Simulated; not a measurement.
A nudged elastic band was laid between two geometries of C$_{2}$H$_{9}$BO (13 atoms, charge 0, multiplicity 1).

These are results of RKS PBE-D4/6-31G*, not measurements.

- movable images: 5
- climbing image: yes
- spring: 5.0 eV/Å²
- optimiser: quadratic models (default)
- start path: through a guess of the saddle point
- force threshold: 0.05 eV/Å
- iteration limit: 60
- end points: relaxed

Initial state:

```xyz
13
Properties=species:S:1:pos:R:3
B 0.031 0.040 0.113
H 0.023 -0.527 1.203
C 1.395 -0.094 -0.717
H 1.495 -1.139 -1.067
H 1.425 0.545 -1.620
H 2.313 0.109 -0.129
C -1.354 -0.001 -0.691
H -1.531 -1.038 -1.036
H -2.243 0.266 -0.087
H -1.356 0.637 -1.594
O 0.100 1.749 0.670
H 0.925 1.777 1.201
H -0.629 1.806 1.325
```

Final state:

```xyz
13
Properties=species:S:1:pos:R:3
B 0.015 0.569 -0.515
H -0.153 0.251 3.557
C 1.411 0.009 -1.026
H 1.419 -1.097 -1.008
H 1.573 0.288 -2.085
H 2.291 0.358 -0.454
C -1.361 0.123 -1.154
H -1.532 -0.957 -0.983
H -2.224 0.673 -0.742
H -1.355 0.251 -2.252
O -0.056 1.477 0.521
H 0.840 1.688 0.854
H -0.275 0.500 2.858
```

(1) Which bonds break or form, and what moves?

(2) What energy profile does the band end with?

(3) What is the geometry of the highest image?

## Answers

(1) Bonds broken: B1–H2, O11–H13. Bonds formed: H2–H13. C2H9BO becomes C2H7BO + H2.

(2) The forces met the threshold. The highest image is number 3 of 0 to 6, 0.69 eV above the first end and 1.75 eV above the last; the last end lies 1.06 eV below the first. The profile has 2 maxima (images 1, 3) with wells between them (image 2): this band takes more than one step, which may be the mechanism or a detour left from its start path. Neighbouring images differ by up to 1.7 eV, so the band resolves the path poorly. A vibrational analysis at the climbing image gives one clearly imaginary mode, 1146i cm⁻¹: a first-order saddle point. The orbitals stay closed-shell, which can raise the energy where a bond breaks towards radicals; this wasn't checked here.

```
image  path coordinate (Å)  energy (eV)  B1–H2 (Å)  O11–H13 (Å)  H2–H13 (Å)
    0                 0.00         0.00       1.23         0.98        2.43
    1                 1.88         0.09       1.23         0.98        2.35
    2                 3.75         0.01       1.23         0.98        2.61
    3                 5.63         0.69       1.38         1.28        1.03
    4                 7.56        -1.03       3.13         2.54        0.75
    5                 9.50        -1.05       3.58         2.66        0.75
    6                11.44        -1.06       4.09         2.54        0.75
```

(3) 
```xyz
13
Properties=species:S:1:pos:R:3:forces:R:3
B -0.017 0.254 0.023 0.01 0.01 -0.01
H 0.070 -0.639 1.068 0.00 -0.01 0.01
C 1.382 0.236 -0.738 0.00 -0.01 0.00
H 1.550 -0.726 -1.254 0.00 0.00 0.00
H 1.396 1.019 -1.520 0.00 0.00 0.00
H 2.259 0.405 -0.084 0.00 0.00 0.00
C -1.392 -0.005 -0.724 0.00 0.01 0.00
H -2.267 0.045 -0.054 0.00 0.00 0.00
H -1.535 0.766 -1.506 0.00 0.00 0.00
H -1.409 -0.986 -1.231 0.00 0.00 0.00
O -0.165 1.519 1.037 0.00 0.01 -0.01
H 0.727 1.925 1.103 0.00 0.00 0.00
H -0.007 0.317 1.452 0.00 -0.01 0.01
```

Time of the run: 4.4 min on 1 thread of Arm Neoverse V1, on a shared host, peak memory 0.11 GiB.
